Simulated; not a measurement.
**Nudged elastic band run: Li16H**

Input file:

```yaml
crystal:
  lattice:
    - [6.98, 0.0, 0.0]
    - [3.49, 4.935605, 0.0]
    - [0.0, 0.0, 20.403408]
  atoms:
    - { symbol: Li, position: [-0.25, 0.5, 0.0490114] }
    - { symbol: Li, position: [0.25, 0.5, 0.0490114] }
    - { symbol: Li, position: [-0.25, 1.0, 0.0490114] }
    - { symbol: Li, position: [0.25, 1.0, 0.0490114] }
    - { symbol: Li, position: [-0.04953441, 0.09889719, 0.152417] }
    - { symbol: Li, position: [0.4774943, 0.04540003, 0.15964587] }
    - { symbol: Li, position: [-0.01395858, 0.56531114, 0.16069416] }
    - { symbol: Li, position: [0.44873076, 0.56569888, 0.16062888] }
    - { symbol: Li, position: [-0.27511982, 0.5502442, 0.26428201] }
    - { symbol: Li, position: [0.27210267, 0.45718341, 0.27604488] }
    - { symbol: Li, position: [-0.21398809, 0.99744946, 0.26393139] }
    - { symbol: Li, position: [0.21634264, 0.99825167, 0.2639039] }
    - { symbol: Li, position: [0.08419485, -0.16707065, 0.37722517] }
    - { symbol: Li, position: [0.50290705, -0.00474181, 0.36858877] }
    - { symbol: Li, position: [0.01279855, 0.41678814, 0.37219795] }
    - { symbol: Li, position: [0.57162977, 0.41500378, 0.37224431] }
    - { symbol: H, position: [0.28982201, 0.4213153, 0.3698016] }
basis:
  ecutwfc: 420.0
kpoints:
  mp_grid: { grid: [3, 3, 1] }
hamiltonian:
  xc: lda
scf:
  occupations: { method: gaussian, width: 0.1 }
  lower_state_search: "off"
neb:
  images: 5
  f_tol: 0.05
  initial_path: idpp
  max_iterations: 65
  optimiser: lbfgs
  spring: 1.0
  constraints: [{ sites: [0, 1, 2, 3] }]
  final_atoms:
    - { symbol: Li, position: [-0.25, 0.5, 0.0490114] }
    - { symbol: Li, position: [0.25, 0.5, 0.0490114] }
    - { symbol: Li, position: [-0.25, 1.0, 0.0490114] }
    - { symbol: Li, position: [0.25, 1.0, 0.0490114] }
    - { symbol: Li, position: [-0.0139586, 0.06531117, 0.16069416] }
    - { symbol: Li, position: [0.44873074, 0.06569891, 0.16062888] }
    - { symbol: Li, position: [-0.04953443, 0.59889722, 0.152417] }
    - { symbol: Li, position: [0.47749428, 0.54540006, 0.15964587] }
    - { symbol: Li, position: [-0.21398811, 0.49744949, 0.26393139] }
    - { symbol: Li, position: [0.21634262, 0.4982517, 0.2639039] }
    - { symbol: Li, position: [-0.27511984, 1.05024423, 0.26428201] }
    - { symbol: Li, position: [0.27210265, 0.95718344, 0.27604488] }
    - { symbol: Li, position: [0.01279853, -0.08321183, 0.37219795] }
    - { symbol: Li, position: [0.57162975, -0.08499619, 0.37224431] }
    - { symbol: Li, position: [0.08419483, 0.33292938, 0.37722517] }
    - { symbol: Li, position: [0.50290703, 0.49525822, 0.36858877] }
    - { symbol: H, position: [0.28982199, 0.92131533, 0.3698016] }
  order_check: true
```

Run as:

```bash
$ dft run input.yaml --threads 1 --pin off --max-ram 3072MiB --backend cpu --events-out ev --progress --plain --runs-dir out
```

Output, in part (warnings, iteration lines):

```
NEB end point (image 0): max|allowed force component| = 2.821e-2 eV/Å (the criterion of neb.relax_end_points is 1.000e-2)
NEB end point (image 6): max|allowed force component| = 2.821e-2 eV/Å (the criterion of neb.relax_end_points is 1.000e-2)
NEB iter   1: max|band force component| = 3.697e-1 eV/Å  barrier→ = 0.8820 eV  barrier← = 0.8820 eV  CI = image 3  Δτ_max = 0.0062 Å  (53 SCF iters)
NEB iter   2: max|band force component| = 3.510e-1 eV/Å  barrier→ = 0.8719 eV  barrier← = 0.8719 eV  CI = image 3  Δτ_max = 0.1869 Å  (23 SCF iters)
NEB iter   3: max|band force component| = 4.541e-1 eV/Å  barrier→ = 0.7437 eV  barrier← = 0.7437 eV  CI = image 3  Δτ_max = 0.0067 Å  (38 SCF iters)
NEB iter   4: max|band force component| = 4.062e-1 eV/Å  barrier→ = 0.7422 eV  barrier← = 0.7422 eV  CI = image 3  Δτ_max = 0.0960 Å  (23 SCF iters)
NEB iter   5: max|band force component| = 1.452e-1 eV/Å  barrier→ = 0.7221 eV  barrier← = 0.7221 eV  CI = image 3  Δτ_max = 0.0649 Å  (33 SCF iters)
NEB iter   6: max|band force component| = 1.758e-1 eV/Å  barrier→ = 0.7064 eV  barrier← = 0.7064 eV  CI = image 3  Δτ_max = 0.0035 Å  (31 SCF iters)
NEB iter   7: max|band force component| = 1.599e-1 eV/Å  barrier→ = 0.7055 eV  barrier← = 0.7055 eV  CI = image 3  Δτ_max = 0.0910 Å  (17 SCF iters)
NEB iter   8: max|band force component| = 3.430e-1 eV/Å  barrier→ = 0.6813 eV  barrier← = 0.6813 eV  CI = image 3  Δτ_max = 0.0050 Å  (34 SCF iters)
[... lines left out ...]
NEB iter  65: max|band force component| = 1.618e-1 eV/Å  barrier→ = 0.2570 eV  barrier← = 0.2570 eV  CI = image 3  Δτ_max = 0.0023 Å  (14 SCF iters)
Error: NEB band did not converge after 65 iterations: max|band force component| = 1.62e-1 eV/Å (threshold 5.0e-2); raise `neb.max_iterations` in a new run, which can start from the last band evaluated (`neb.initial_path`, with `crystal.atoms` and `neb.final_atoms` set to its first and last images), …
```

It did not converge within its limit. The band didn't meet its force threshold, so its energies are provisional: the largest band force was still 0.16 eV/Å, and over the last iterations the top stayed at 0.26 eV. Limits of this set-up: coarse k mesh, thin slab, slab without dipole correction.

Final band:

| image | path coordinate (Å) | energy (eV) |
| --- | --- | --- |
| 0 | 0.00 | 0.000 |
| 1 | 1.14 | 0.053 |
| 2 | 2.28 | 0.106 |
| 3 | 3.40 | 0.257 |
| 4 | 4.25 | 0.155 |
| 5 | 5.12 | 0.056 |
| 6 | 6.01 | 0.000 |

Run time: 25 min on 1 thread of Intel(R) Xeon(R) Platinum 8488C (Sapphire Rapids), on a shared host, peak memory 0.95 GiB.
